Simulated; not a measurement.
The numbers below are computed, except where a source is named.
Species: Pm2+. Configuration: [Xe] 4f5. Level of theory: Dirac Kohn-Sham, LDA (Slater exchange, VWN5 correlation), spin-unpolarised, spherical densities, finite nucleus; open shells fill j = l - 1/2 first; Fermi nuclear charge, rms radius 4.962 fm (a radial shooting solver on a logarithmic mesh with Libxc functionals).

Radial electron density D(r) = 4 pi r^2 rho(r):

r (bohr),D(r) (e/bohr)
0.003337,22.28
0.004415,32.26
0.005842,44.78
0.007729,58.85
0.01023,72.05
0.01353,80.80
0.0179,82.04
0.02369,76.75
0.03134,72.55
0.04147,79.43
0.05487,96.76
0.0726,106.3
0.09607,93.94
0.1271,79.41
0.1682,87.47
0.2225,90.03
0.2944,58.81
0.3896,36.46
0.5154,42.24
0.682,36.39
0.9024,19.32
1.194,11.29
1.58,7.795
2.09,3.662
2.766,0.9517
3.659,0.1269
4.842,0.008750

D(r) has 4 maxima, at r = 0.0163, 0.0715, 0.201, 0.554 bohr, and minima at 0.0313, 0.132, 0.402 bohr, inside which lie 2.02, 11.22, 29.24 electrons.

Cost: the calculation behind this took 0.19 s on one thread (processor not recorded).
